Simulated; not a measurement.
Frontier orbitals of `C=[N][AlH][SiH3]`.

```xyz
10

C     0.257    2.020   -1.499
N    -0.201    1.305   -0.591
Al   -0.808    0.267    0.678
Si    0.271   -1.918    0.888
H     1.090    2.720   -1.336
H    -0.142    1.999   -2.525
H    -1.991    0.839    1.561
H     0.874   -2.101    2.240
H    -0.707   -3.029    0.702
H     1.355   -2.101   -0.117
```

Total charge 0; spin multiplicity 1. The structure was optimised at the PBE0-D4/def2-TZVP level. It is one conformer, not always the lowest. Basis def2-TZVPP, the Gaussian-basis code of the program.

Orbital energies of one run (eV). Highest occupied ones, from the top: -6.66, -7.31, -9.27, -9.37, -9.50, -9.90, -12.84, -13.15, -14.45, -16.75, -24.43, -72.74, -72.78, -72.92. Empty: -1.35, -1.27, 0.06, 0.32, 1.24, 1.37.

Which functional gave them?
A. B3LYP
B. r2SCAN
C. ωB97X-V
D. BLYP

A. HOMO energies: B3LYP -6.66, ωB97X-V -9.22, r2SCAN -5.85, BLYP -5.52 eV.

B3LYP here is the variant with VWN-RPA as its local correlation; programs differ in this.

Wall-clock times of runs on this molecule (10 atoms): PBE0-D4/def2-TZVPP single point, 2.9 s; PBE0-D4/def2-TZVP relaxation, 3.9 min. They ran on 2 threads of Intel Xeon 6975P-C. The hosts were shared with other jobs. The program was a development build.
